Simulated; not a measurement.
The gradient vanishes at this geometry of TaH5.

```xyz
6

Ta     0.0000     0.0000     0.0000
H      1.7996     0.0000     0.0000
H      0.5561     1.7115     0.0000
H     -1.4558     1.0579     0.0000
H     -1.4558    -1.0579     0.0000
H      0.5561    -1.7115     0.0000
```
Charge 0, spin multiplicity 1.

Problem. A frequency calculation with MP2/def2-TZVP with def2 ECPs, restricted, no frozen orbitals as run follows. What does it show?

Solution. Saddle of order 3, 1094i, 1094i, 974i cm⁻¹. Vibrational wavenumbers (cm⁻¹): 1094i, 1094i, 974i, 641, 641, 965, 965, 1790, 1790, 1850, 1850, 1965. The lowest imaginary mode moves mainly H4, H5, H3, H6. Stepping along it and relaxing lowers the energy by 73.2 kcal/mol: the bonds are kept, in a shape that is five-coordinate with largest angles of 125° and 125° (that point against this one: H–Ta 1.75/1.79 against 1.80 Å; sorted bond angles differing by up to 46°), and the point group is then C4v (minimum). Spin–orbit coupling is left out, which matters for heavy atoms.
